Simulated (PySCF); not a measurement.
H3AlCl2O, singlet, geometry from GFN2-xTB (such geometries of metal compounds can be far from the true shape). Base run: PySCF with DF-CAMB3LYP/cc-pVDZ.

Input for PySCF:
```python
from pyscf import gto, scf, dft

mol = gto.M(
    atom='''
Al   -0.36320810    0.14938659    0.35375760
H    -1.47130026    0.32044638    1.39339554
Cl    1.54066332    0.31585539    1.09935958
Cl   -0.89222251    0.68520174   -1.55448935
O    -0.47623658   -1.81955781    0.18334962
H     0.02344745   -2.44302034    0.72130418
H    -1.04404295   -2.28096025   -0.44313938
''',
    basis='cc-pvdz',
    verbose=4,
    max_memory=1800,
)

mf = dft.RKS(mol)
mf.xc = 'camb3lyp'
mf = mf.density_fit(auxbasis='def2-universal-jkfit')
mf.kernel()
```

All variants below ran on the same shared machine, one core each. Differences are taken from the largest basis of the cc-pVXZ family in the series, which isn't the basis-set limit (cc-pVQZ: -9.523 eV). The cheapest run took roughly 12 core-seconds.

```json
[
 {"setting": "cc-pVDZ", "basis functions": "83", "cost, times the cheapest (rough)": "1", "difference in HOMO energy (eV)": "0.200"},
 {"setting": "cc-pVTZ", "basis functions": "174", "cost, times the cheapest (rough)": "2", "difference in HOMO energy (eV)": "0.050"},
 {"setting": "cc-pVQZ", "basis functions": "322", "cost, times the cheapest (rough)": "3", "difference in HOMO energy (eV)": "reference"}
]
```

Times come from a shared machine, hold the start-up and are rough.
